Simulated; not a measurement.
All-electron atom: Rb4+ in [Ar] 3d10 4s2 4p3. All-electron calculation, Dirac Kohn-Sham, BLYP, spin-unpolarised, spherical densities, finite nucleus; open shells fill j = l - 1/2 first; Fermi nuclear charge, rms radius 4.2036 fm. Program: a radial shooting solver on a logarithmic mesh with Libxc functionals.

Unscreened Slater integrals over Kohn-Sham orbitals (hartree). Large and small components are both included. Empty in this configuration: 4d3/2.

F0(4p3/2,4p3/2): 0.58874
F2(4p3/2,4p3/2): 0.31259
F0(4p3/2,4p1/2): 0.59354
G2(4p3/2,4p1/2): 0.31476
F0(4p3/2,4s1/2): 0.62107
G1(4p3/2,4s1/2): 0.42013
F0(4p3/2,3d5/2): 0.75903
F2(4p3/2,3d5/2): 0.17393
G1(4p3/2,3d5/2): 0.058556
G3(4p3/2,3d5/2): 0.055351
F0(4p3/2,4d3/2): 0.50368
F2(4p3/2,4d3/2): 0.24975
G1(4p3/2,4d3/2): 0.30714
G3(4p3/2,4d3/2): 0.18883
F0(4p1/2,4p1/2): 0.59850
F0(4p1/2,4s1/2): 0.62694
G1(4p1/2,4s1/2): 0.42729
F0(4p1/2,3d5/2): 0.77027
G3(4p1/2,3d5/2): 0.057367
F0(4p1/2,4d3/2): 0.50642
G1(4p1/2,4d3/2): 0.30393
F0(4s1/2,4s1/2): 0.66069
F0(4s1/2,3d5/2): 0.83758
G2(4s1/2,3d5/2): 0.074309
F0(4s1/2,4d3/2): 0.52210
G2(4s1/2,4d3/2): 0.21399
F0(3d5/2,3d5/2): 1.7444
F2(3d5/2,3d5/2): 0.84387
F4(3d5/2,3d5/2): 0.53273
F0(3d5/2,4d3/2): 0.59985
F2(3d5/2,4d3/2): 0.10620
G2(3d5/2,4d3/2): 0.040079
G4(3d5/2,4d3/2): 0.029705
F0(4d3/2,4d3/2): 0.44962
F2(4d3/2,4d3/2): 0.23318

Time and hardware: the calculation behind this took 0.13 s (wall time) on one thread (processor not recorded).
